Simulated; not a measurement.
Species: C₂H₃F₂, net charge 0, doublet state. It need not be the lowest isomer of its formula. 
Geometry from a B3LYP-D3(BJ)/def2-TZVP optimisation:
```xyz
7

C      1.3722     0.0569     0.2737
C     -0.0995    -0.0259     0.3238
F     -0.6671     1.0911    -0.2380
F     -0.5476    -1.1179    -0.3777
H      1.8531     1.0183     0.3687
H      1.9543    -0.8515     0.2505
H     -0.5116    -0.1122     1.3373
```
Charge 0, spin multiplicity 2.

Property: atomisation energy (electronic, to ground-state atoms), in kcal/mol. Cores are frozen in the correlated levels unless marked. UHF or UKS for open shells. No spin-orbit coupling. No relativistic terms. The coupled-cluster limit lacks core correlation, which all-electron functionals hold. CBS(X,Y): correlation extrapolated as X^-3; Hartree-Fock from the larger set (for Q and 5 zeta extrapolated as (X+1)exp(-9√X)).

```tsv
level	program	atomisation energy (kcal/mol)
BHLYP-D3(BJ)/def2-TZVPD	unnamed code + dftd3	601.9
```

Predict the CCSD(T)/CBS(cc-pVQZ,cc-pV5Z) result.

624.9 kcal/mol, so BHLYP-D3(BJ)/def2-TZVPD differs from it by -23.0 kcal/mol.
